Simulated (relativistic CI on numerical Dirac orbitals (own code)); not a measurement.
**Fm92+: computed level list**

Method of calculation: Dirac-Coulomb-Breit CI, KLI orbitals optimised for each configuration, model QED (radiative potential, 1s self-energy scaled to tabulated hydrogen-like ionisation energies), unscaled Slater integrals (own radial code, finite nucleus).

Configuration list (outside the closed core 1s2): 2s²2p⁴, 2s2p⁵, 2p⁶, 2s²2p³3s, 2s²2p³3p, 2s²2p³3d, 2p⁵3s, 2p⁵3p, 2p⁵3d, 2s2p⁴3s, 2s2p⁴3p, 2s2p⁴3d, 2s²2p³4s, 2s²2p³4p, 2s²2p³4d, 2s²2p³4f, 2s²2p²3s², 2s²2p²3s3p, 2s²2p³5s, 2s²2p²3s3d, 2s²2p³5p, 2s²2p²3p², 2s²2p³5d, 2s²2p³5f, 2s²2p³5g, 2s²2p²3p3d, 2s2p⁴4s, 2s2p³3s², 2s²2p²3d², 2s2p⁴4p, 2s2p⁴4d, 2s2p⁴4f, 2s2p³3s3p, 2s2p³3s3d, 2s2p³3p², 2s2p³3p3d. Levels of other configurations are missing.

The lowest level is 2s²2p⁴ ³P2, with 67 % of that term; Hund's rules for 2s²2p⁴ give ³P with J = 2, in agreement.

| No. | Configuration | Term | J | E (Ry) | % | Next component (%) | Landé g |
| --- | --- | --- | --- | --- | --- | --- | --- |
| 1 | 2s²2p⁴ | ³P | 2 | 0.00 | 67 | 33 ¹D | 1.268 |
| 2 | 2s²2p⁴ | ¹S | 0 | 7.21 | 66 | 34 ³P |  |
| 3 | 2s²2p⁴ | ³P | 1 | 442.28 | 100 |  | 1.442 |
| 4 | 2s²2p⁴ | ¹D | 2 | 443.37 | 67 | 33 ³P | 1.088 |
| 5 | 2s2p⁵ | ³P° | 2 | 491.69 | 100 |  | 1.425 |
| 6 | 2s2p⁵ | ¹P° | 1 | 501.61 | 65 | 35 ³P° | 1.114 |
| 7 | 2s²2p⁴ | ³P | 0 | 891.05 | 66 | 34 ¹S |  |
| 8 | 2s2p⁵ | ³P° | 0 | 936.26 | 100 |  |  |
| 9 | 2s2p⁵ | ³P° | 1 | 939.48 | 65 | 35 ¹P° | 1.225 |
| 10 | 2p⁶ | ¹S | 0 | 997.63 | 100 |  |  |
| 11 | 2s²2p³3s | ³P° | 2 | 1138.82 | 50 | 23 ⁵S° | 1.443 |
| 12 | 2s²2p³3s | ¹P° | 1 | 1139.87 | 33 | 28 ³D° | 1.096 |
| 13 | 2s²2p³3p | ³D | 2 | 1153.74 | 26 | 22 ¹D | 1.110 |
| 14 | 2s²2p³3p | ³P | 1 | 1153.81 | 33 | 19 ⁵P | 1.428 |
| 15 | 2s²2p³3p | ³D | 3 | 1281.50 | 51 | 23 ⁵P | 1.288 |
| 16 | 2s²2p³3p | ³P | 1 | 1281.63 | 34 | 29 ¹P | 1.292 |
| 17 | 2s²2p³3p | ³P | 2 | 1284.92 | 46 | 22 ¹D | 1.286 |
| 18 | 2s²2p³3p | ³P | 0 | 1288.02 | 68 | 32 ¹S |  |
| 19 | 2s²2p³3d | ³D° | 2 | 1294.19 | 33 | 28 ³F° | 1.013 |
| 20 | 2s²2p³3d | ³F° | 3 | 1294.91 | 27 | 23 ¹F° | 1.027 |
| 21 | 2s²2p³3d | ³D° | 1 | 1295.48 | 37 | 27 ³P° | 1.029 |
| 22 | 2s²2p³3d | ³P° | 0 | 1296.33 | 66 | 23 ⁵D° |  |
| 23 | 2s²2p³3d | ³F° | 4 | 1321.83 | 52 | 23 ⁵D° | 1.210 |
| 24 | 2s²2p³3d | ³D° | 2 | 1323.14 | 34 | 28 ³P° | 1.190 |
| 25 | 2s²2p³3d | ³D° | 3 | 1324.62 | 49 | 21 ¹F° | 1.194 |
| 26 | 2s²2p³3d | ¹P° | 1 | 1326.26 | 31 | 30 ³D° | 1.093 |
| 27 | 2s²2p³3s | ⁵S° | 2 | 1580.34 | 54 | 36 ³D° | 1.550 |
| 28 | 2s²2p³3s | ³S° | 1 | 1581.71 | 56 | 44 ³D° | 1.268 |
| 29 | 2s²2p³3s | ³D° | 3 | 1581.76 | 100 |  | 1.264 |
| 30 | 2s²2p³3s | ¹D° | 2 | 1582.93 | 68 | 31 ³D° | 0.981 |
| 31 | 2s²2p³3s | ³P° | 0 | 1588.82 | 100 |  |  |
| 32 | 2s²2p³3s | ³P° | 1 | 1589.02 | 67 | 33 ¹P° | 1.261 |
| 33 | 2s²2p³3p | ⁵P | 1 | 1594.61 | 46 | 22 ³D | 1.603 |
| 34 | 2s²2p³3p | ³F | 2 | 1595.04 | 33 | 29 ³P | 1.158 |
| 35 | 2s²2p³3p | ³F | 3 | 1595.86 | 44 | 33 ¹F | 1.042 |
| 36 | 2s²2p³3p | ³P | 2 | 1602.03 | 48 | 22 ¹D | 1.263 |
| 37 | 2s²2p³3p | ³D | 1 | 1602.63 | 74 | 22 ¹P | 0.594 |
| 38 | 2s²2p³3p | ³P | 0 | 1609.24 | 66 | 34 ¹S |  |
| 39 | 2s2p⁴3s | ⁵P | 3 | 1623.23 | 68 | 32 ³D | 1.490 |
| 40 | 2s2p⁴3s | ³P | 2 | 1626.98 | 57 | 19 ³D | 1.323 |
| 41 | 2s2p⁴3s | ³S | 1 | 1636.10 | 66 | 20 ⁵P | 1.935 |
| 42 | 2s2p⁴3s | ¹P | 1 | 1637.05 | 36 | 34 ³D | 0.934 |
| 43 | 2s2p⁴3s | ³P | 2 | 1638.16 | 59 | 20 ¹D | 1.324 |
| 44 | 2s2p⁴3p | ³D° | 3 | 1638.76 | 41 | 23 ⁵D° | 1.269 |
| 45 | 2s2p⁴3p | ⁵P° | 2 | 1639.01 | 29 | 26 ³P° | 1.528 |

Energies count from the lowest computed level; ° marks odd parity.

The mean weight of the leading LS term, summed over parents, in these 45 levels is 57 %, and that of the leading jj configuration (from the same eigenvectors) 100 %, so jj coupling describes them better and the LS labels are nominal.

At this charge energies of transitions that change n are usually good to better than 1 %, and those within a shell (Δn = 0) to a few per cent.

LS names give the leading component of a level, which can be under half, so a name can repeat, a term be missing and a line seem to break the LS rules.

Cost: the calculation behind this took 8.3 s of wall time on one thread (processor not recorded).
